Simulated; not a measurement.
# Molecular dynamics of HRh8C

Input:

```yaml
crystal:
  lattice:
    - [5.374012, 0.0, 0.0]
    - [0.0, 5.374012, 0.0]
    - [0.0, 0.0, 16.7]
  atoms:
    - { symbol: Rh, position: [0.25, 0.25, 0.0598802] }
    - { symbol: Rh, position: [0.75, 0.25, 0.0598802] }
    - { symbol: Rh, position: [0.25, 0.75, 0.0598802] }
    - { symbol: Rh, position: [0.75, 0.75, 0.0598802] }
    - { symbol: Rh, position: [-0.00045505, 0.0005065, 0.16752978] }
    - { symbol: Rh, position: [0.50160831, 0.00128112, 0.16665611] }
    - { symbol: Rh, position: [-0.00148333, 0.49836043, 0.1666723] }
    - { symbol: Rh, position: [0.4997551, 0.50002849, 0.16657602] }
    - { symbol: Rh, position: [0.24973573, 0.25166828, 0.27726906] }
    - { symbol: Rh, position: [0.74866431, 0.25124324, 0.27742065] }
    - { symbol: Rh, position: [0.25072943, 0.7492133, 0.27601336] }
    - { symbol: Rh, position: [0.74825867, 0.75022815, 0.27727354] }
    - { symbol: Rh, position: [0.00173998, -0.00211085, 0.39083112] }
    - { symbol: Rh, position: [0.49501075, -0.00057086, 0.38691723] }
    - { symbol: Rh, position: [0.00073008, 0.50461134, 0.3868797] }
    - { symbol: Rh, position: [0.498315, 0.50192581, 0.38740844] }
    - { symbol: C, position: [0.70876163, 0.10859896, 0.47379463] }
    - { symbol: C, position: [0.88954499, 0.29235852, 0.4737918] }
    - { symbol: H, position: [0.65725124, 0.01263284, 0.52991576] }
    - { symbol: H, position: [0.98432655, 0.34549036, 0.5299886] }
basis:
  ecutwfc: 420.0
kpoints:
  mp_grid: { grid: [2, 2, 1] }
hamiltonian:
  xc: lda
scf:
  occupations: { method: fermi_dirac, width: 0.1 }
  lower_state_search: "off"
md:
  timestep: 0.5
  n_steps: 300
  ensemble: nve
  temperature: 1800.0
  initial_velocities: maxwell_boltzmann
  seed: 174522
  constraints: [{ sites: [0, 1, 2, 3] }]
```

Command:

```bash
$ dft run input.yaml --threads 2 --pin off --max-ram 5120MiB --backend cpu --events-out ev --progress --plain --runs-dir out
```

It starts from a relaxed structure.

Output, in part (step lines):

```
md step     0: t =     0.00 fs  T =  1800.0 K  F+E_penalty+E_count = -100967.93994577 eV  E_kin = 3.722688 eV  conserved = -100964.21725780 eV  (10 SCF iters)
md step     1: t =     0.50 fs  T =  1789.1 K  F+E_penalty+E_count = -100967.91740379 eV  E_kin = 3.700239 eV  conserved = -100964.21716513 eV  (8 SCF iters)
md step     2: t =     1.00 fs  T =  1759.0 K  F+E_penalty+E_count = -100967.85410043 eV  E_kin = 3.637820 eV  conserved = -100964.21628090 eV  (8 SCF iters)
md step     3: t =     1.50 fs  T =  1716.6 K  F+E_penalty+E_count = -100967.76496505 eV  E_kin = 3.550179 eV  conserved = -100964.21478570 eV  (7 SCF iters)
md step     4: t =     2.00 fs  T =  1673.3 K  F+E_penalty+E_count = -100967.67385551 eV  E_kin = 3.460596 eV  conserved = -100964.21325969 eV  (7 SCF iters)
md step     5: t =     2.50 fs  T =  1640.1 K  F+E_penalty+E_count = -100967.60449384 eV  E_kin = 3.392027 eV  conserved = -100964.21246701 eV  (5 SCF iters)
md step     6: t =     3.00 fs  T =  1622.9 K  F+E_penalty+E_count = -100967.56913855 eV  E_kin = 3.356356 eV  conserved = -100964.21278208 eV  (4 SCF iters)
md step     7: t =     3.50 fs  T =  1619.5 K  F+E_penalty+E_count = -100967.56314037 eV  E_kin = 3.349285 eV  conserved = -100964.21385577 eV  (4 SCF iters)
[... lines left out ...]
md step   300: t =   150.00 fs  T =   910.6 K  F+E_penalty+E_count = -100966.09723431 eV  E_kin = 1.883280 eV  conserved = -100964.21395397 eV  (8 SCF iters)
```

The steps, from the saved trajectory:

```json
{"time (fs)": "0.0", "T (K)": "1800", "potential energy less start (eV)": "0.000", "conserved less start (meV/atom)": "0.00"}
{"time (fs)": "5.0", "T (K)": "1616", "potential energy less start (eV)": "0.383", "conserved less start (meV/atom)": "0.08"}
{"time (fs)": "10.0", "T (K)": "1359", "potential energy less start (eV)": "0.917", "conserved less start (meV/atom)": "0.20"}
{"time (fs)": "15.0", "T (K)": "1196", "potential energy less start (eV)": "1.252", "conserved less start (meV/atom)": "0.15"}
{"time (fs)": "20.0", "T (K)": "989", "potential energy less start (eV)": "1.679", "conserved less start (meV/atom)": "0.15"}
{"time (fs)": "25.0", "T (K)": "731", "potential energy less start (eV)": "2.214", "conserved less start (meV/atom)": "0.21"}
{"time (fs)": "30.0", "T (K)": "516", "potential energy less start (eV)": "2.660", "conserved less start (meV/atom)": "0.21"}
{"time (fs)": "35.0", "T (K)": "418", "potential energy less start (eV)": "2.861", "conserved less start (meV/atom)": "0.19"}
{"time (fs)": "40.0", "T (K)": "381", "potential energy less start (eV)": "2.938", "conserved less start (meV/atom)": "0.19"}
{"time (fs)": "45.0", "T (K)": "534", "potential energy less start (eV)": "2.619", "conserved less start (meV/atom)": "0.03"}
{"time (fs)": "50.0", "T (K)": "650", "potential energy less start (eV)": "2.380", "conserved less start (meV/atom)": "0.06"}
{"time (fs)": "55.0", "T (K)": "776", "potential energy less start (eV)": "2.121", "conserved less start (meV/atom)": "0.11"}
{"time (fs)": "60.0", "T (K)": "967", "potential energy less start (eV)": "1.723", "conserved less start (meV/atom)": "0.05"}
{"time (fs)": "65.0", "T (K)": "1002", "potential energy less start (eV)": "1.655", "conserved less start (meV/atom)": "0.20"}
{"time (fs)": "70.0", "T (K)": "1047", "potential energy less start (eV)": "1.563", "conserved less start (meV/atom)": "0.26"}
{"time (fs)": "75.0", "T (K)": "1094", "potential energy less start (eV)": "1.463", "conserved less start (meV/atom)": "0.21"}
{"time (fs)": "80.0", "T (K)": "1170", "potential energy less start (eV)": "1.306", "conserved less start (meV/atom)": "0.13"}
{"time (fs)": "85.0", "T (K)": "1047", "potential energy less start (eV)": "1.561", "conserved less start (meV/atom)": "0.13"}
{"time (fs)": "90.0", "T (K)": "913", "potential energy less start (eV)": "1.835", "conserved less start (meV/atom)": "0.08"}
{"time (fs)": "95.0", "T (K)": "825", "potential energy less start (eV)": "2.019", "conserved less start (meV/atom)": "0.14"}
{"time (fs)": "100.0", "T (K)": "805", "potential energy less start (eV)": "2.060", "conserved less start (meV/atom)": "0.14"}
{"time (fs)": "105.0", "T (K)": "822", "potential energy less start (eV)": "2.023", "conserved less start (meV/atom)": "0.05"}
{"time (fs)": "110.0", "T (K)": "788", "potential energy less start (eV)": "2.096", "conserved less start (meV/atom)": "0.13"}
{"time (fs)": "115.0", "T (K)": "828", "potential energy less start (eV)": "2.013", "conserved less start (meV/atom)": "0.18"}
{"time (fs)": "120.0", "T (K)": "824", "potential energy less start (eV)": "2.023", "conserved less start (meV/atom)": "0.21"}
{"time (fs)": "125.0", "T (K)": "780", "potential energy less start (eV)": "2.114", "conserved less start (meV/atom)": "0.21"}
{"time (fs)": "130.0", "T (K)": "788", "potential energy less start (eV)": "2.097", "conserved less start (meV/atom)": "0.19"}
{"time (fs)": "135.0", "T (K)": "920", "potential energy less start (eV)": "1.823", "conserved less start (meV/atom)": "0.09"}
{"time (fs)": "140.0", "T (K)": "1062", "potential energy less start (eV)": "1.526", "conserved less start (meV/atom)": "0.02"}
{"time (fs)": "145.0", "T (K)": "977", "potential energy less start (eV)": "1.704", "conserved less start (meV/atom)": "0.13"}
{"time (fs)": "150.0", "T (K)": "911", "potential energy less start (eV)": "1.843", "conserved less start (meV/atom)": "0.17"}
```

All steps were run. The conserved energy stayed within 0.28 meV per atom of its start (net change 0.17 meV per atom), so the integration is sound. The temperature averaged 0.50 of the 1800 K drawn at the start: a run that starts near a minimum puts about half its kinetic energy into the potential. A run of 0.15 ps of so small a system gives no equilibrium averages. Limits of this set-up: coarse k mesh, thin slab, slab without dipole correction, no dispersion correction for a molecule that may bind weakly.

Mean squared displacements from the first frame to the last: Rh 0.03 Å², C 0.98 Å², H 3.20 Å².

Last frame:

```xyz
20
Lattice="5.3740 0.0000 0.0000 0.0000 5.3740 0.0000 0.0000 0.0000 16.7000" Properties=species:S:1:pos:R:3
Rh 1.343 1.343 1.000
Rh 4.030 1.343 1.000
Rh 1.343 4.030 1.000
Rh 4.030 4.030 1.000
Rh -0.025 -0.012 2.926
Rh 2.659 -0.056 2.851
Rh 0.128 2.767 2.913
Rh 2.798 2.762 2.826
Rh 1.278 1.243 4.815
Rh 3.929 1.323 4.916
Rh 1.201 3.934 4.745
Rh 3.980 4.110 4.797
Rh 0.040 0.017 6.755
Rh 2.667 -0.038 6.577
Rh -0.080 2.638 6.662
Rh 2.626 2.766 6.622
C 4.097 0.657 8.111
C 3.502 1.977 8.073
H 4.213 0.019 8.915
H 2.985 2.641 8.874
```

Run time: 9.7 min on 2 threads of AMD EPYC 9R45 96-Core Processor (Zen 5) (shared host), peak memory 1.4 GiB.
